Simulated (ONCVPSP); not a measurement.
# Th: one change to an ONCV potential, before and after

thorium, optimised norm-conserving Vanderbilt (ONCV), made with ONCVPSP 4.0.1 (PBE, scalar-relativistic). Core [Xe] 4f14 5d10, reference 6s2 6p6 6d2 7s1.75 7p0.25. Waves: 6s+7s: rc 2.25 bohr, ncon 3, nbas 6, qcut 5.7 1/bohr, 2 projectors; 6p+7p: rc 3.35 bohr, ncon 5, nbas 9, qcut 3.2 1/bohr, 3 projectors, debl 0.4 Ha; 6d: rc 3.40 bohr, ncon 4, nbas 9, qcut 4.5 1/bohr, 3 projectors, debl 0.9 Ha; f scattering state at 0.11 Ha: rc 3.40 bohr, ncon 5, nbas 9, qcut 3.7 1/bohr, 2 projectors, debl 2.2 Ha. Local part: polynomial inside 2.15 bohr (lpopt 5, dvloc0 0 Ha). Core correction: Teter function, fcfact 3.5, rcfact 1.75.

In the f channel the program set the typed energies aside and used -0.152, 2.048 Ha.

Change: fully relativistic. In the f channel the program set the typed energies aside and used -0.137, 2.063 Ha (j = l + 1/2; the other j can differ).

Cutoffs: the cutoffs (Ha) at which the residual kinetic energy of the hardest occupied pseudo-wave falls to 1 and 0.1 mHa per electron; they do not see the model core or the augmentation charge, which bear on the density cutoff. Errors are all-electron minus pseudo energies relative to the spin-unpolarised reference configuration.

Question: How do hardness, ghosts and transferability respond?

Answer: The potential gets neither clearly harder nor softer (11 Ha and 13 Ha → 11 Ha and 13 Ha); the s channel sets the loose cutoff, while the largest relative change is in p, which becomes harder; of the 4 tests that both files solve, the error grows in 0 and shrinks in 2 by more than 15 % and 0.3 meV (median size 4.6 → 3.3 meV); neither file shows a bound ghost.

| quantity | base | changed |
| --- | --- | --- |
| cutoff, loose | 11 Ha | 11 Ha |
| cutoff, tight | 13 Ha | 13 Ha |
| loose cutoff by channel | s 11 Ha, p 4.2 Ha, d 4.6 Ha | s 11 Ha, p 5.0 Ha, d 4.8 Ha |
| bound ghosts | none | none |
| GHOST(+) flags under 300 eV | s at 120.8 eV | s at 120.4 eV |
| error for 6s2 6p6 6d2 7s2 7p0, meV [ΔE -0.80 → -0.78 eV] | -0.1 | -0.2 |
| error for 6s2 6p6 6d2 7s1 7p0, meV [ΔE 6.09 → 6.11 eV] | -6.5 | -4.4 |
| error for 6s2 6p6 6d2 7s0 7p0, meV [ΔE 18.27 → 18.29 eV] | -47 | -41 |
| error for 6s2 6p6 6d2 7s1 7p1, meV [ΔE 2.46 → 2.41 eV] | -2.7 | -2.2 |
| s: phases at 2.29 bohr within 0.05 rad from the reference energy up to (Ha; the scan ends near 5) | 4.2 | 4.2 |
| rms error of d²Exc/dni dnj with the model core, mHa | 2.05 | 1.63 |

Base: The cutoffs count occupied waves only; projector 2 of the f channel, the hardest unoccupied one, needs 37 Ha at the loose tolerance. Changed file: The cutoffs count occupied waves only; projector 2 of the f channel, the hardest unoccupied one, needs 37 Ha at the loose tolerance.

Of two timed runs behind this, the shorter took 8.9 s of wall time and the longer 14 s, on one thread (processor not recorded).
